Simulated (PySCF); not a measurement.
The group X on SiH2Cl-X is varied. Gas-phase values, no solvent. One relaxed conformer stands for each flexible species; it need not be the lowest. Strings in code marks are SMILES.

Computed with PBE0-D4/def2-TZVP in PySCF. 

A: X = iodo (`[SiH2](Cl)I`)
B: X = boryl
C: X = isocyano (`[SiH2](Cl)[N+]#[C-]`)
D: X = AlH2 (`[SiH2]([AlH2])Cl`)
E: X = cyanomethyl (`N#CC[SiH2]Cl`)
F: X = selanyl (`Cl[SiH2][SeH]` (Cl–Si–Se–H torsion 72°))

### Question
A design calls for the highest HOMO in this set. Which member fits?

### Answer
F (-7.46 eV); next is D (-7.56 eV).
